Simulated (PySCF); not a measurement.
Spectrum to structure. Method used: TDDFT PBE0/def2-SVPD, vertical, gas phase, core orbitals frozen in the response in PySCF. Geometries: GFN2-xTB, one conformer each.

```csv
state,λ (nm),f
S1,251.3,0.0032
S2,236.9,0.082
S3,232.6,0.0000
S4,207.0,0.231
S5,183.2,0.0001
S6,182.0,0.0014
```

Triplets computed (Tamm–Dancoff): 4.15, 4.27 eV.

Orbital energies (eV): HOMO-3 -8.61, HOMO-2 -8.24, HOMO-1 -7.34, HOMO -6.97, LUMO -0.73, LUMO+1 -0.30, LUMO+2 0.86.

Question: Which candidate is it? All have the formula C8H9N.
A. `C/N=C/c1ccccc1`
B. `C=Nc1cccc(C)c1`
C. `C=NC1=CC=C(C)C=C1`
D. `c1ccc(C2CC2)nc1`

Answer: D. Its S1, at 4.93 eV, is the highest among the candidates; the nearest of the others has S1 at 4.35 eV. S1 is HOMO-1→LUMO (99%). Löwdin shares by element: HOMO carbon 57% or more (atoms not listed hold the other 43%); LUMO carbon 46% or more, nitrogen 21% (atoms not listed hold the other 32%). At the same level the other candidates give, for their lowest levels:
- `C=Nc1ccc(C)cc1`: 302 nm (f 0.102); 253 nm (f 0.003); 226 nm (f 0.151); 220 nm (f 0.086); 207 nm (f 0.042); T1 3.18 eV; HOMO -6.39, LUMO -1.09 eV
- `C=Nc1cccc(C)c1`: 299 nm (f 0.075); 256 nm (f 0.002); 224 nm (f 0.071); 219 nm (f 0.120); 206 nm (f 0.006); T1 3.25 eV; HOMO -6.53, LUMO -1.11 eV
- `C/N=C/c1ccccc1`: 285 nm (f 0.001); 248 nm (f 0.008); 241 nm (f 0.420); 207 nm (f 0.000); 200 nm (f 0.257); T1 3.38 eV; HOMO -6.98, LUMO -1.30 eV

Shape of the structure used: `[cH:1]1[cH:2][cH:3][c:4]([CH:5]2[CH2:6][CH2:7]2)[n:8][cH:9]1`: C3–C4–C5–C6 146°.

Run times: 4 timed runs behind this (TDDFT PBE0/def2-SVPD; inputs of 18 atoms) needed 35 s to 2 min of wall time each, on one thread of Arm Neoverse V1 or Intel Xeon 6975P-C (where recorded). Some hosts were shared with other jobs.
